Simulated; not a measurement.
The same ligand exchange along the group Mg, Zn, Cd.

Gas-phase electronic energies from the program, PBE0-D4/def2-TZVP geometries. CBS: MP2 limit from def2 TZ/QZ plus the TZ coupled-cluster correction, frozen cores. This one scheme is used for every species. Functionals use def2-TZVPP. B3LYP here is the variant with VWN-RPA as its local correlation; programs differ in this. Elements past krypton have def2 core potentials. For Cd, Mg outer-core shells are correlated without core-valence functions, which leaves a few kJ/mol of doubt a bond. Scalar relativity is left out up to krypton. Each species was taken in one conformer, which may not be the lowest.

| reaction | CCSD(T)/CBS(def2) (kJ/mol) |
| --- | --- |
| `[SiH3][O][Mg][Cl]` + NH₃ → `[NH2][Mg][O][SiH3]` + HCl | ? |
| `[SiH3][O][Zn][Cl]` + NH₃ → `[NH2][Zn][O][SiH3]` + HCl | 116 |
| `[SiH3][O][Cd][Cl]` + NH₃ → `[NH2][Cd][O][SiH3]` + HCl | 127 |

Fill in the missing values. (Estimate.)

Computed: `[SiH3][O][Mg][Cl]` + NH₃ → `[NH2][Mg][O][SiH3]` + HCl: +142.2 kJ/mol.

Largest T1 diagnostic: 0.015, for `[NH2][Zn][O][SiH3]`.

Wall times of runs on species here (2 to 9 atoms): PBE0-D4/def2-TZVPP single point (8 runs), 0.2 to 5.5 s each; CCSD(T)/def2-TZVPP single point (6 runs), 0.25 s to 2.5 min each. They ran on 2 to 4 threads of various AMD EPYC, Arm Neoverse and Intel Xeon processors (where recorded). Some hosts were shared, so the times are rough. The program was a development build.
